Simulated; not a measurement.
`C[Si](C)(Cl)/C=C\[Si](F)(F)Cl` + H₂S → `C[Si](C)(S)Cl` + `C=C[Si](F)(F)Cl`  (ligand exchange at the Si–C bond)

Program: an electronic-structure code. Geometries: PBE0-D4/def2-TZVP. ΔE: electronic, gas phase. CCSD(T)/CBS is the MP2 limit (def2-TZVPP, def2-QZVPP) plus CCSD(T) − MP2 in def2-TZVPP, frozen cores. This one scheme is used for every species. DFT in def2-TZVPP. B3LYP here is the variant with VWN-RPA as its local correlation; programs differ in this. HSE06 is defined as in plane-wave codes. Each species was taken in one conformer, which may not be the lowest.

| level | ΔE (kcal/mol) | difference from CCSD(T)/CBS |
| --- | --- | --- |
| LDA (SPW92) | -15.6 | 0.9 |
| PBE0-D4 | -16.4 | 0.1 |
| B3LYP-D4 | -15.0 | 1.5 |
| r2SCANh-D4 | -16.9 | -0.4 |
| HSE06-D4 | -16.5 | 0.0 |
| CAM-B3LYP-D4 | -15.1 | 1.4 |
| ωB97X-V | -16.2 | 0.3 |
| PBE0 | -18.6 | -2.1 |
| LC-ωPBE | -18.3 | -1.8 |
| CCSD/def2-SVP | -14.4 | 2.1 |
| CCSD(T)/def2-SVP | -13.8 | 2.7 |
| MP2/def2-TZVPP | -16.6 | -0.1 |
| SCS-MP2/def2-TZVPP | -16.6 | -0.1 |
| CCSD/def2-TZVPP | -16.1 | 0.4 |
| MP2/def2-QZVPP | -17.2 | -0.7 |
| SCS-MP2/def2-QZVPP | -17.2 | -0.7 |
| CCSD(T)/CBS | -16.5 | 0 |

Largest T1 diagnostic among the species: 0.011.

At CCSD(T), def2-SVP lies +2.7 kcal/mol from the extrapolated value and def2-TZVPP +0.9 kcal/mol. Leaving LDA and LC-ωPBE aside and taking each functional with its dispersion term where it has one, the values, not all of them listed here, spread over 3.6 kcal/mol, from PBE-QIDH to BLYP-D4. LDA lies +2.6 kcal/mol from PBE without D4.

CCSD(T)/CBS has its own doubt, a few kJ/mol and more with outer-core shells, so smaller differences from it don't rank the levels.

Wall times of runs on species here (3 to 18 atoms): BLYP-D4/def2-TZVPP single point (4 runs), 0.2 to 11 s each on 2 to 4 threads, plus one NVIDIA H100 GPU for one of the runs; PBE0-D4/def2-TZVP vibrational analysis (3 runs), 2.9 s to 3 min each on 2 to 4 threads. The processor was AMD EPYC 7B13 (where recorded). Some hosts and some GPUs were shared, and the program was a development build.
